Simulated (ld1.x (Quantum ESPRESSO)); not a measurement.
## Building the RRKJ potential for La (Z = 57) (PBE, fully relativistic).

The input file (ld1.x (Quantum ESPRESSO) 7.5):

```
&input
   title='La', zed=57., rel=2, dft='PBE', iswitch=3,
   config='[Xe] 4f0 5d1.5 6s1.5 6p0', rel_dist='average',
   nld=7, rlderiv=3.20, eminld=-5.0, emaxld=5.0, deld=0.02
 /
 &inputp
   pseudotype=2, tm=.false., lloc=-1, rcloc=2.75,
   nlcc=.true., rcore=1.40,
   file_pseudopw='La.UPF', file_wfcaegen='ae.wfc', file_wfcncgen='nc.wfc', file_beta='beta', file_chi='chi'
 /
4
5S  1  0   2.00   0.00  1.85  1.85  0.0
5P  2  1   6.00   0.00  1.90  1.90  0.0
5D  3  2   1.50   0.00  2.95  2.95  0.0
4F  4  3   0.00   0.00  1.80  1.80  0.0
 &test
   configts(1)='4f0 5s2 5p6 5d1.5 6s1.5 6p0'
 /
```

Command:

```bash
ld1.x < La.in > La.out
```

Output (shortened: banner, matrices, multipoles, cross overlaps and the repeated all-electron block are left out):

```
[... start of the log left out ...]

      Local pseudo, rcloc= 2.737 Estimated cut-off energy=     3.35 Ry

      Computing core charge for nlcc:

       r > 1.41 : true rho core
       r < 1.41 : rho core = a sin(br)/r    a=   3.87  b=   1.97

      Integrated core pseudo-charge :   4.74

     Fully relativistic calculation: |psi|^2

     Wfc 5S LC norm =  0.99980167 SC norm =  0.00019827 missing  0.00000006

     Wfc 5P LC norm =  0.99984268 SC norm =  0.00015723 missing  0.00000009

     Wfc 5P LC norm =  0.99985546 SC norm =  0.00014415 missing  0.00000039

     Wfc 5D LC norm =  0.99994413 SC norm =  0.00005581 missing  0.00000006

     Wfc 5D LC norm =  0.99994668 SC norm =  0.00004964 missing  0.00000368

     Wfc 4F LC norm =  0.99969498 SC norm =  0.00030502 missing  0.00000000

     Wfc 4F LC norm =  0.99969971 SC norm =  0.00029993 missing  0.00000036

      Wfc   5S  rcut= 1.835  Estimated cut-off energy=       38.43 Ry
     l=   0 Node at 0.55263846
      This function has    1 nodes for 0 < r <    1.835

 %%%%%%%%%%%%%%%%%%%%%%%%%%%%%%%%%%%%%%%%%%%%%%%%%%%%%%%%%%%%%%%%%%%%%%%%%%%%%%
     Error in routine compute_phi (1):
     phi has nodes before r_c
 %%%%%%%%%%%%%%%%%%%%%%%%%%%%%%%%%%%%%%%%%%%%%%%%%%%%%%%%%%%%%%%%%%%%%%%%%%%%%%

     stopping ...
```

The run stopped because the RRKJ expansion in Bessel functions gave a pseudo-wave with a node inside its radius.

The run took about 0.18 s on one core of a shared server CPU.
